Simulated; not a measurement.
Reactions of C2H6BFO (`COCBF`).

Program: an electronic-structure code. Geometries: PBE0-D4/def2-TZVP. ΔE: electronic, gas phase. CCSD(T)/CBS is the MP2 limit (def2-TZVPP, def2-QZVPP) plus CCSD(T) − MP2 in def2-TZVPP, frozen cores. This one scheme is used for every species. Triplets are unrestricted, without spin–orbit coupling. def2 core potentials past Kr. For Ga, Sb outer-core shells are correlated without core-valence functions, which leaves a few kJ/mol of doubt a bond. Scalar relativity is left out up to krypton. Each species was taken in one conformer, which may not be the lowest. Close contacts that the SMILES don't draw, and that count in the energies: F···Al 2.07 Å in `C[CH]([AlH2])[SiH2]F`.

```tsv
reaction	CCSD(T)/CBS(def2) (kcal/mol)
`COCBF` → `[CH2]` (triplet) + `OCBF`	92.6
`COCBF` + `C[CH]([AlH2])[SiH2]F` → `C[CH]([AlH2])BF` + `COC[SiH2]F`	2.9
`COCBF` + `N=CCC=N` → `COCBC=N` + `N=CCF`	48.4
`COCBF` + `Cl[BH][SbH2]` → `FBBCl` + `CO[CH2][SbH2]`	?
`COCBF` + `BN` → `BNCOC` + `BF`	10.1
`COCBF` + `COC(=N)O` → `COBF` + `COCC(=N)O`	-39.2
`COCBF` + `BBC` → `CBBF` + `BCOC`	3.1
`COCBF` + H₂ → `BCOC` + H–F	?
`COCBF` + `O=[CH][GaH2]` → `[CH3][GaH][CH]=O` + `OCBF`	-21.0
`COCBF` → `CCOBF`	?
```

(1) Fill in the missing values. (Best estimate.)

Largest T1 diagnostic: 0.017, for `O=[CH][GaH2]`.

Answers

(1) The calculation gave: `COCBF` + `Cl[BH][SbH2]` → `FBBCl` + `CO[CH2][SbH2]`: +15.2 kcal/mol; `COCBF` + H₂ → `BCOC` + H–F: +28.1 kcal/mol; `COCBF` → `CCOBF`: -50.4 kcal/mol.

Wall-clock times of runs on species here (2 to 14 atoms): PBE0-D4/def2-TZVPP single point (26 runs), 0.05 to 5.5 s each; MP2/def2-QZVPP single point (20 runs), 3.5 to 34 s each; PBE0-D4/def2-TZVP relaxation (26 runs), 0.15 s to 4.2 min each; PBE0-D4/def2-TZVP vibrational analysis (18 runs), 0.15 s to 4 min each. They ran on 2 to 4 threads of various AMD EPYC, Arm Neoverse and Intel Xeon processors (where recorded). Some hosts were shared with other jobs. The program was a development build.
